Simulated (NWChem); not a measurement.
```json
[
 {"": "A", "SMILES": "O=C[Si](O)(O)Cl", "formula": "CH3ClO3Si", "geometry optimised at": "PBE0/def2-SVP"},
 {"": "B", "SMILES": "CC#CB(O)F", "formula": "C3H4BFO", "geometry optimised at": "PBE0/def2-SVP"},
 {"": "C", "SMILES": "C[NH][GeH3]", "formula": "CH7GeN", "geometry optimised at": "PBE0/def2-SVP"},
 {"": "D", "SMILES": "C1OCB(F)N=1", "formula": "C2H3BFNO", "geometry optimised at": "PBE0/def2-SVP"}
]
```

Question: Rank by dipole moment, lowest first, as NWChem gives it at LC-wPBE (HJS exchange hole, range parameter 0.4 per bohr)/6-31G*. Flexible species stand in one conformer each, which need not be the lowest.

Answer: B (0.51 D), C (0.90 D), A (1.52 D), D (2.37 D)
